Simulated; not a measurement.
Reactions of `CBCNC`.

Calculated with an electronic-structure code (gas phase, PBE0-D4/def2-TZVP geometries, no zero-point term in ΔE). CCSD(T)/CBS is the MP2 limit (def2-TZVPP, def2-QZVPP) plus CCSD(T) − MP2 in def2-TZVPP, frozen cores. This one scheme is used for every species. Triplets are unrestricted, without spin–orbit coupling. For Ga, Ge, Se outer-core shells are correlated without core-valence functions, which leaves a few kJ/mol of doubt a bond. Scalar relativity is left out up to krypton. Each species was taken in one conformer, which may not be the lowest. Close contacts that the SMILES don't draw, and that count in the energies: H···Al 1.95 Å in `CB[NH][AlH2]`.

| reaction | CCSD/CBS(def2) (kcal/mol) | CCSD(T)/CBS(def2) (kcal/mol) |
| --- | --- | --- |
| `CBCNC` + `[NH2][AlH2]` → `CB[NH][AlH2]` + `CNC` | -27.0 | -27.6 |
| `CBCNC` + H–F → `CBCF` + CH₃NH₂ | 6.6 | 7.4 |
| `CBCNC` → `CBNC` + `[CH2]` (triplet) | 59.7 | 62.1 |
| `CBCNC` + `[SiH3][SiH2]Cl` → `CB[SiH2][SiH2]Cl` + `CNC` | 3.2 | 2.9 |
| `CBCNC` + `[CH3][GaH2]` → `CB[CH2][GaH2]` + `CNC` | -8.1 | -8.4 |
| `CBCNC` + H₂Se → `CNC[SeH]` + `BC` | 11.8 | 11.7 |
| `CBCNC` + H₂ → `CBC` + CH₃NH₂ | -23.2 | -22.0 |
| `CBCNC` → `CBCN` + `[CH2]` (triplet) | 94.9 | 97.7 |
| `CBCNC` + `S[S][GeH3]` → `CS[S][GeH3]` + `CBCN` | -7.4 | -7.7 |
| `CBCNC` + `BN` → `CBBN` + `CNC` | 7.1 | 7.5 |

Largest T1 diagnostic: 0.012, for `BN`.

Wall-clock times of runs on species here (2 to 15 atoms): PBE0-D4/def2-TZVPP single point (23 runs), 0.05 to 11 s each; PBE0-D4/def2-TZVP vibrational analysis (20 runs), 0.15 s to 3.5 min each. They ran on 2 to 4 threads of various AMD EPYC, Arm Neoverse and Intel Xeon processors (where recorded). Some hosts were shared, so the times are rough. The program was a development build.
